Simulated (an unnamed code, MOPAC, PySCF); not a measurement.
CHF3OTe, SMILES `O[Te]C(F)(F)F` (H–O–Te–C torsion 85°), neutral singlet in the gas phase. In the def2 sets core potentials replace the inner electrons of Te.

Z-matrix (Å, degrees):
```
C
F 1 1.3326
F 1 1.3374 2 107.55
F 1 1.3427 2 108.36 3 117.01
Te 1 2.2061 2 113.06 3 -123.92
O 5 2.0061 1 94.37 2 64.34
H 6 0.9700 5 106.82 1 85.17
```
Charge 0, multiplicity 1.

All levels are single points at this geometry (B3LYP-D3(BJ)/def2-SVP); Pople sets use spherical d functions. Orbital energies aren't observables, and empty levels follow the basis.

CAM-B3LYP-D3(BJ)/def2-TZVP in the unnamed code gives dipole (D) = 2.22.

### Question
Estimate the dipole (D) from each of these levels: B3LYP-D3(BJ)/def2-TZVP in the unnamed code; PBE-D3(BJ)/def2-TZVP in the unnamed code; B3LYP/6-31G* (LANL2DZ on Te) in PySCF; HF/6-31G* (LANL2DZ on Te) in PySCF; AM1 in MOPAC; PM3 in MOPAC; PM6 in MOPAC; PM7 in MOPAC.

### Answer

```
level                                  dipole (D)
-------------------------------------  ----------
B3LYP-D3(BJ)/def2-TZVP in unnamed            2.10
PBE-D3(BJ)/def2-TZVP in unnamed              1.83
B3LYP/6-31G* (LANL2DZ on Te) in PySCF        2.12
HF/6-31G* (LANL2DZ on Te) in PySCF           2.71
AM1 in MOPAC                                 2.78
PM3 in MOPAC                                 4.44
PM6 in MOPAC                                 3.52
PM7 in MOPAC                                 3.17
```
